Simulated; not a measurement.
Bonds to the group Y in adamantane-like cage (HGe)3(YGe)O6. Isolated molecules, 0 K electronic values unless said otherwise. Each species was relaxed from one start; no search for lower structures was made at this level. Strings in code marks are SMILES.

The numbers are results of B3LYP-D3(BJ)/def2-SVP // PBE0-D3(BJ)/def2-SVP, not measurements. All candidates: neutral, multiplicity 1. B3LYP has the VWN-RPA correlation part, as in Gaussian.

```json
{
 "HOMO–LUMO gap": "6.15 eV",
 "HOMO": "-6.77 eV",
 "LUMO": "-0.61 eV"
}
```

**Question.** Which member has these values?
A. adamantane-like cage (HGe)3(tert-butylGe)O6
B. adamantane-like cage (HGe)3(ethylGe)O6
C. adamantane-like cage (HGe)3(benzylGe)O6
D. adamantane-like cage (HGe)3(but-3-enylGe)O6

**Answer.** C, adamantane-like cage (HGe)3(benzylGe)O6. The others give adamantane-like cage (HGe)3(ethylGe)O6: 8.05 eV, -8.31 eV, -0.26 eV; adamantane-like cage (HGe)3(tert-butylGe)O6: 7.71 eV, -7.98 eV, -0.28 eV; adamantane-like cage (HGe)3(but-3-enylGe)O6: 6.94 eV, -7.32 eV, -0.38 eV
